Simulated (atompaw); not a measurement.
## LDA (PW92) PAW (atompaw) dataset for neodymium, scalar-relativistic all-electron reference.

Input for atompaw 4.2.0.5:

```
Nd 60
LDA-PW scalarrelativistic loggrid 2001 logderivrange -5 5 251
6 6 5 4 0 0
6 0 1.5
6 1 0.5
5 2 1
4 3 3
0 0 0
c
c
c
c
v
v
c
c
c
v
v
c
c
v
c
2
3.00 2.85 2.20 1.70
n
n
y
0.75
n
custom polynom gramschmidtortho besselshape
3 0 ultrasoft
2.50
3.00
2.45
2.90
3.00
3.00
PWSCFOUT
UPFDX 0.0125d0 UPFXMIN -7.d0 UPFZMESH 60.d0
END
```

Command:

```bash
atompaw < Nd.input > Nd.log
```

Resulting log (summary file):

```
[... start of the log left out ...]
   Valence                  :     -484.98723242375451

 PAW parameters:
       lmax =            2
         rc =    3.0056744871783279
        irc =         1514
   rc_shape =    2.8671915733747548
    rc_vloc =    2.2045702934538114
    rc_core =    1.7065389179701875
   Vloc: Non norm-conserving form with l= 3;e=   0.0000E+00
   Projector type: polynomial pseudization + Gram-Schmidt ortho.
   Bessel compensation charge shape zeroed at   2.8672E+00

 Number of basis functions     6
 No.   n  nodes  l      Energy         Cp coeff         Occ
  1    5    4    0   -0.3266752E+01  0.1000000E+01  0.2000000E+01
  2    6    5    0   -0.3211424E+00  0.2179458E+00  0.1500000E+01
  3    5    3    1   -0.1864046E+01  0.1000000E+01  0.6000000E+01
  4    6    4    1   -0.1248438E+00  0.1131383E-01  0.5000000E+00
  5    5    2    2   -0.2612884E+00  0.1000000E+01  0.1000000E+01
  6  999    3    2    0.7500000E+00  0.2298657E-02  0.0000000E+00

 Eigenvalues of overlap operator (in the basis of projectors):
    1       -5.68132593E-01
    2       -5.25749832E-01
    3        6.01151999E-02
    4        4.65824896E+01
    5        8.01743113E+01
    6        4.06666869E+03

The overlap operator has at least one negative eigenvalue!
It might be not positive definite...
Program is stopping.
This probably means that your projectors are too similar
or that your PAW basis is incomplete.
Advice: try to change your input parameters (f.i. : reference energies).
```

The run stopped because the overlap operator built from these waves and projectors is not positive definite.

The run took about 13 s on one core of a shared server CPU.
